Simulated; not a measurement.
Reactions of CH$_{7}$AlO$_{3}$Si, SMILES `C[O][Al]([OH])[O][SiH3]`.

Isolated molecules relaxed with PBE0-D4/def2-TZVP; ΔE leaves out vibrations. CCSD(T)/CBS adds triple-zeta CCSD(T) − MP2 to the extrapolated MP2 energy (def2 sets, frozen cores). This one scheme is used for every species. Elements past krypton have def2 core potentials. For Cd, Ge, In outer-core shells are correlated without core-valence functions, which leaves a few kJ/mol of doubt a bond. Scalar relativity is left out up to krypton. One conformer a species, not always the lowest.

| reaction | CCSD(T)/CBS(def2) (eV) |
| --- | --- |
| `C[O][Al]([OH])[O][SiH3]` + `N[CH2][GeH3]` → `N[CH2][GeH2][SiH3]` + `C[O][Al]([OH])[OH]` | 0.91 |
| `C[O][Al]([OH])[O][SiH3]` + `C[N](C)[Ge][OH]` → `C[O][Al]([O][SiH3])[N](C)C` + `[OH][Ge][OH]` | ? |
| `C[O][Al]([OH])[O][SiH3]` + `O[SiH2][SiH2]S` → `O[SiH2][SiH]([SiH3])S` + `C[O][Al]([OH])[OH]` | ? |
| `C[O][Al]([OH])[O][SiH3]` + `[SiH3][NH][AlH][Cl]` → `[SiH3][N]([SiH3])[AlH][Cl]` + `C[O][Al]([OH])[OH]` | 0.53 |
| `C[O][Al]([OH])[O][SiH3]` + `[OH][In]([F])[F]` → `C[O][Al]([OH])[OH]` + `[F][In]([F])[O][SiH3]` | 0.11 |
| `C[O][Al]([OH])[O][SiH3]` + `[OH][Al]([F])[Cl]` → `C[O][Al]([OH])[Cl]` + `[OH][Al]([F])[O][SiH3]` | -0.02 |
| `C[O][Al]([OH])[O][SiH3]` + `C#CS[SiH3]` → `[SiH3]C#CS[SiH3]` + `C[O][Al]([OH])[OH]` | 0.68 |
| `C[O][Al]([OH])[O][SiH3]` + `[SH][Cd][Cl]` → `C[S][Cd][Cl]` + `[OH][Al]([OH])[O][SiH3]` | -0.39 |
| `C[O][Al]([OH])[O][SiH3]` + `C#COC` → `C#COC[SiH3]` + `C[O][Al]([OH])[OH]` | 1.34 |
| `C[O][Al]([OH])[O][SiH3]` + `OCS` → `OCS[SiH3]` + `C[O][Al]([OH])[OH]` | ? |

(1) Fill in the missing values. (Estimate.)

Largest T1 diagnostic: 0.018, for `[OH][In]([F])[F]`.

Answers

(1) Computed: `C[O][Al]([OH])[O][SiH3]` + `C[N](C)[Ge][OH]` → `C[O][Al]([O][SiH3])[N](C)C` + `[OH][Ge][OH]`: +0.36 eV; `C[O][Al]([OH])[O][SiH3]` + `O[SiH2][SiH2]S` → `O[SiH2][SiH]([SiH3])S` + `C[O][Al]([OH])[OH]`: +1.04 eV; `C[O][Al]([OH])[O][SiH3]` + `OCS` → `OCS[SiH3]` + `C[O][Al]([OH])[OH]`: +0.48 eV.

Wall-clock times of runs on species here (4 to 20 atoms): PBE0-D4/def2-TZVP relaxation (25 runs), 7.5 to 82 s each on 2 to 4 threads, plus one NVIDIA H100 GPU for 4 of the runs; PBE0-D4/def2-TZVP vibrational analysis (19 runs), 16 s to 3.4 min each on 2 to 4 threads, plus one NVIDIA H100 GPU for 2 of the runs. They ran on various AMD EPYC, Arm Neoverse and Intel Xeon processors (where recorded). Some hosts and some GPUs were shared with other jobs. The program was a development build.
